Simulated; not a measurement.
Program: an electronic-structure code.

Input file:

```yaml
accuracy: low
crystal:
  lattice:
    - [7.53, 0.0, 0.0]
    - [-3.765, 6.521171, 0.0]
    - [0.0, 0.0, 12.0]
  atoms:
    - { symbol: B, position: [-0.01063689, -0.01204583, 0.0851592] }
    - { symbol: "N", position: [0.20168545, 0.09046374, 0.06889772] }
    - { symbol: B, position: [0.0066777, 0.34406993, 0.07924885] }
    - { symbol: "N", position: [0.22586043, 0.43981797, 0.05338605] }
    - { symbol: B, position: [-0.00345054, 0.65777692, 0.08795424] }
    - { symbol: "N", position: [0.21817652, 0.76539316, 0.0817466] }
    - { symbol: B, position: [0.32599668, -0.02597744, 0.08410365] }
    - { symbol: "N", position: [0.5443296, 0.09674535, 0.08029478] }
    - { symbol: B, position: [0.32612548, 0.32143496, 0.07143139] }
    - { symbol: "N", position: [0.54502379, 0.43356192, 0.0696597] }
    - { symbol: B, position: [0.32939875, 0.65055625, 0.07355776] }
    - { symbol: "N", position: [0.54953992, 0.77088317, 0.08645695] }
    - { symbol: B, position: [0.64054632, -0.0100901, 0.12323158] }
    - { symbol: "N", position: [0.89695172, 0.11616983, 0.09903639] }
    - { symbol: B, position: [0.66123907, 0.31399797, 0.07845454] }
    - { symbol: "N", position: [0.87954464, 0.43702045, 0.08543064] }
    - { symbol: B, position: [0.65724566, 0.65013336, 0.08366549] }
    - { symbol: "N", position: [0.87477622, 0.77087767, 0.10563856] }
    - { symbol: B, position: [0.83768744, 1.12408859, 0.22709637], spin: 1.0 }
magnetization:
  spin_polarized: true
basis:
  ecutwfc: 420.0
kpoints:
  mp_grid: { grid: [2, 2, 1] }
hamiltonian:
  xc: pbe
scf:
  occupations: { method: fermi_dirac, width: 0.02 }
  lower_state_search: "off"
  max_iter: 54
md:
  timestep: 1
  n_steps: 20
  ensemble: nve
  temperature: 1800.0
  initial_velocities: maxwell_boltzmann
  seed: 531885
  dt: 0.5
```

Run as:

```bash
$ dft run input.yaml --threads 1 --pin off --max-ram 3072MiB --backend cpu --events-out ev --progress --plain --runs-dir out
```

Question: What happens when this is run?

Answer: The program refused the input.

```
Error: YAML parse error: error: line 46 column 3: unknown field `dt`, expected one of timestep, n_steps, ensemble, temperature, temperature_schedule, friction, pressure, stress_2d, fix_cell, beads, quantum_up_to, nose_hoover, initial_velocities, initial_site_velocities, seed, constraints, density_extrapolation, masses
  --> <input>:46:3
   |
44 |   initial_velocities: maxwell_boltzmann
45 |   seed: 531885
46 |   dt: 0.5
   |   ^ unknown field `dt`, expected one of timestep, n_steps, ensemble, temperature, temperature_schedule, friction, pressure, stress_2d, fix_cell, beads, quantum_up_to, nose_hoover, initial_velocities, initial_site_velocities, seed, constraints, density_extrapolation, masses
47 | checkpoint: { write: ck, compress: false, write_wavefunctions: fals…
```

The PBE dynamics run behind this (19 atoms in its input) lasted 0.02 s of wall time on one thread of Arm Neoverse V1. The host was shared, and the program was a development build.
